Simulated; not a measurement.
## Isomers

Structures of C2H2SSi, closed shell, relaxed at PBE0-D4/def2-TZVP (vibrations not checked; lower isomers may exist, and structures with a doubtful reference or unclear bonds are left out). Computed with an electronic-structure code (basis: def2-TZVPP); correlated methods freeze the cores. B3LYP uses VWN-RPA correlation.

Task: Rank them by CCSD(T) energy, lowest first, and give each one's height above the lowest. Links in brackets join atoms within 1.22 times the sum of their covalent radii (1.1 for two metals). (An estimate is asked for; the value comes from the calculation.)
A.
C₂H₂SSi (C#C[SiH]=S)
```
6
angstrom
C 0.2825 -0.0414 0.1234
Si -1.1942 -1.0538 -0.0707
C 1.2718 0.6395 0.2485
S -1.8733 -2.3126 1.2353
H -1.7948 -0.7579 -1.3899
H 2.1470 1.2384 0.3651
```
B.
C₂H₂SSi ([CH][C][Si][SH])
```
6
angstrom
C 1.2100 -0.9321 -0.6698
Si -1.2784 -0.5053 1.0319
C 0.2230 -0.6632 -0.0198
S -1.6153 1.5889 0.7569
H 2.0793 -1.1576 -1.2450
H -0.5903 1.8839 -0.0613
```
C.
C₂H₂SSi (C=[Si]=C=S)
```
6
angstrom
C -0.5089 0.9879 -0.1942
Si -0.7488 -0.2268 1.0741
C 0.5649 -1.2787 0.3630
S 1.6129 -2.3198 -0.0407
H 0.2033 0.9504 -1.0106
H -1.1233 1.8868 -0.1916
```
D.
C₂H₂SSi ([SiH][C]1[CH][S]1)
```
6
angstrom
C 0.0084 0.1779 -0.0608
Si -0.1850 1.7755 -0.8735
C 0.5533 -0.6200 0.8258
S -0.4989 -1.7669 0.1348
H -1.2576 1.3286 -1.8498
H 1.2882 -0.6375 1.6198
```

Result: Computed: A (0.0 kJ/mol), B (47.7 kJ/mol), C (184.4 kJ/mol), D (255.5 kJ/mol). Heights count from the lowest.

Task: Do PBE-D4, r2SCAN-D4, PBE0-D4, B3LYP-D4, wB97M-V, HF, MP2 give the same order? (A judgement: the text doesn't fix the answer.)

Result: By the calculation: All do.

The T1 diagnostic stays at or below 0.025. The restricted Hartree–Fock reference is unstable towards an unrestricted one at one or more of these structures.

For scale, one of the runs: CCSD(T)/def2-TZVPP, 174 basis functions, launched by `dft run in.yaml --threads 2 --pin off --events-out ev --progress --plain --max-ram 4352MiB`. Hardware: 2 CPU threads of an Arm Neoverse V1, shared host. Wall time 34 s; peak host memory 1.4 GiB.
